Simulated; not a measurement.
Reactions of `BOC(F)=CC`.

Isolated molecules relaxed with PBE0-D4/def2-TZVP; ΔE leaves out vibrations. CCSD(T)/CBS is the MP2 limit (def2-TZVPP, def2-QZVPP) plus CCSD(T) − MP2 in def2-TZVPP, frozen cores. This one scheme is used for every species. Double bonds are as drawn, so ΔE can hold a change between cis and trans. DFT in def2-TZVPP. One conformer a species, not always the lowest.

```csv
reaction,ωB97M-V (kcal/mol),B2PLYP (kcal/mol)
`BO/C(F)=C/C` + `CSC(O)O` → `BSC(O)O` + `C/C=C(\F)OC`,17.6,17.3
`BO/C(F)=C/C` + CH₃NH₂ → `BN` + `C/C=C(\F)OC`,-3.5,-3.0
`BO/C(F)=C/C` + `CN(C)[SiH2]S` → `BN(C)[SiH2]S` + `C/C=C(\F)OC`,3.5,4.2
`BO/C(F)=C/C` + `CCNC` → `BNCC` + `C/C=C(\F)OC`,-2.4,-2.1
`BO/C(F)=C/C` + `C#CCC` → `BCC#C` + `C/C=C(\F)OC`,41.3,42.2
```

Q: Give the CCSD(T)/CBS values in the same order. (An estimate is asked.)

A: The calculation gave: 17.8, -2.5, 3.9, -1.7, 42.1 kcal/mol.

Largest T1 diagnostic: 0.014, for `BSC(O)O`.

Wall times of runs on species here: CCSD(T)/def2-TZVPP single point (12 runs), 2.1 s to 14 min each. They ran on 2 to 4 threads of various Arm Neoverse and Intel Xeon processors (where recorded). Some shared hosts; development build.
